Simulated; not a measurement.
All-electron atom: U II in [Rn] 5f3 7p2 (not the ground configuration). Method: Dirac Kohn-Sham, BLYP, spin-unpolarised, spherical densities, point nucleus; open shells fill j = l - 1/2 first; computed with a radial shooting solver on a logarithmic mesh with Libxc functionals. Some entries of the table are withheld. Estimate them.

| orbital | occ. | eigenvalue (Ry) | <r> (bohr) | r(max) (bohr) |
|---|---|---|---|---|
| 1s1/2 | 2 | -8515.070 | 0.01364 | 0.008110 |
| 2s1/2 | 2 | -1590.715 | 0.05648 | 0.04851 |
| 2p1/2 | 2 | -1533.516 | 0.04576 | 0.03463 |
| 2p3/2 | 4 | -1251.958 | 0.05599 | 0.04357 |
| 3s1/2 | 2 | -401.9594 | 0.1471 | 0.1369 |
| 3p1/2 | 2 | -376.0506 | (1) | 0.1268 |
| 3p3/2 | 4 | -311.1752 | (2) | 0.1446 |
| 3d3/2 | 4 | (3) | 0.1351 | 0.1112 |
| 3d5/2 | 6 | (4) | 0.1405 | 0.1159 |
| 4s1/2 | 2 | -102.8559 | 0.3199 | 0.3049 |
| 4p1/2 | 2 | -91.20196 | 0.3183 | 0.3009 |
| 4p3/2 | 4 | -74.28793 | 0.3549 | 0.3354 |
| 4d3/2 | 4 | -55.77603 | 0.3517 | 0.3232 |
| 4d5/2 | 6 | -52.66792 | 0.3626 | 0.3331 |
| 4f5/2 | 6 | -28.34125 | 0.3521 | 0.2834 |
| 4f7/2 | 8 | -27.53175 | 0.3575 | 0.2877 |
| 5s1/2 | 2 | -23.32938 | 0.6675 | 0.6340 |
| 5p1/2 | 2 | -18.81327 | 0.6949 | 0.6526 |
| 5p3/2 | 4 | -14.81167 | 0.7743 | 0.7247 |
| 5d3/2 | 4 | -8.22354 | 0.8688 | (5) |
| 5d5/2 | 6 | -7.63160 | 0.8970 | (6) |
| 6s1/2 | 2 | -4.15165 | (7) | 1.351 |
| 6p1/2 | 2 | -2.84583 | 1.643 | 1.475 |
| 6p3/2 | 4 | -2.18323 | 1.872 | 1.667 |
| 5f5/2 | 3 | -0.90871 | 1.438 | 1.055 |
| 5f7/2 | 0 | -0.84644 | 1.480 | 1.076 |
| 7p1/2 | 2 | -0.53468 | 4.363 | (8) |
| 7p3/2 | 0 | -0.45290 | 4.899 | (9) |

Answer. 
(1) 3p1/2 <r> (bohr): 0.1382
(2) 3p3/2 <r> (bohr): 0.1566
(3) 3d3/2 eigenvalue (Ry): -270.3104
(4) 3d5/2 eigenvalue (Ry): -257.1565
(5) 5d3/2 r(max) (bohr): 0.7841
(6) 5d5/2 r(max) (bohr): 0.8079
(7) 6s1/2 <r> (bohr): 1.472
(8) 7p1/2 r(max) (bohr): 3.881
(9) 7p3/2 r(max) (bohr): 4.394

Run time: the run behind this took 0.28 s of wall time on one thread (processor not recorded).
